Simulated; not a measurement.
def2 core potentials replace the inner electrons of In.

Z-matrix (Å, degrees):
```
P
H 1 1.4345
In 1 2.5542 2 104.46
H 3 1.7370 1 119.39 2 51.43
P 3 2.5541 4 119.32 1 -128.78
H 5 1.4344 3 104.47 4 -51.16
In 5 2.5540 6 104.56 3 123.74
H 7 1.7371 5 119.47 6 51.14
P 7 2.5541 8 119.44 5 -128.74
H 9 1.4344 7 104.56 8 -51.01
In 9 2.5539 10 104.49 7 123.79
H 11 1.7370 9 119.33 10 51.03
In 9 2.6925 10 108.49 11 117.56
H 13 1.7418 9 103.72 10 67.32
H 13 1.7423 14 128.15 9 119.49
P 13 2.6092 14 110.68 15 140.29
H 16 1.4373 13 99.74 14 -73.07
In 16 2.6087 17 99.82 13 119.88
H 18 1.7419 16 110.65 17 -73.49
H 18 1.7422 19 128.15 1 119.57
In 16 2.6090 17 99.75 13 -120.59
H 21 1.7418 16 110.77 17 72.95
H 21 1.7423 22 128.13 5 -119.48
P 3 2.7010 4 102.70 5 -115.67
H 24 1.4332 3 109.62 4 -52.70
H 24 1.4332 25 96.75 3 -113.75
In 24 2.5931 25 105.39 26 -108.11
H 27 1.7311 24 120.17 25 50.99
P 27 2.5933 28 120.15 24 119.96
H 29 1.4332 27 105.37 28 -51.18
H 29 1.4332 30 96.75 27 -108.10
P 27 2.5934 28 120.13 29 120.01
H 32 1.4332 27 105.39 28 50.77
H 32 1.4332 33 96.74 27 108.02
```
Charge 0, spin multiplicity 1.

Task: Give the dipole moment, total energy, HOMO–LUMO gap, LUMO, HOMO and vertical ionisation energy (Delta-SCF) at the level PBE-D3(BJ)/def2-SVP.

Result: 
- dipole moment = 10.97 D
- total energy = -3730.7775 Ha
- HOMO–LUMO gap = 3.47 eV
- LUMO = -2.15 eV
- HOMO = -5.62 eV
- vertical ionisation energy (Delta-SCF) = 7.41 eV
